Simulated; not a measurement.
Values are calculated unless marked as measured or tabulated.
Co I, configuration [Ar] 3d6 4s2 4d1 (not the ground configuration).

Code: a radial shooting solver on a logarithmic mesh with Libxc functionals. Model: non-relativistic Kohn-Sham, exchange-only B88, spin-polarised, spherical densities, point nucleus; open shells are filled with parallel spins first.

Energy parts (hartree):
part                   energy
total             -1381.18230
kinetic            1381.18230
electron-nucleus  -3282.38130
Hartree             577.67740
exchange            -57.66069

Orbitals (lengths in bohr, moments of r in powers of bohr):
orbital,occ.,eigenvalue (hartree),<1/r>
1s up,1,-276.6975,26.51
1s down,1,-276.6975,26.51
2s up,1,-32.92141,5.700
2s down,1,-32.83112,5.711
2p up,3,-28.63890,5.658
2p down,3,-28.57170,5.668
3s up,1,-4.14787,1.820
3s down,1,-3.95653,1.810
3p up,3,-2.86526,1.700
3p down,3,-2.67728,1.686
3d up,5,-0.75636,1.376
3d down,1,-0.58231,1.332
4s up,1,-0.39547,0.5227
4s down,1,-0.35521,0.4973
4d up,1,-0.02281,0.1304

The highest occupied level is 4d up at -0.621 eV. The spin density at the nucleus is 0.034 e/bohr^3 (1s -0.028, 2s -2.086, 3s 1.168, 4s 0.980), a Fermi contact field of 1.8 T.

The run behind this needed 0.18 s of wall time on one thread (processor not recorded).
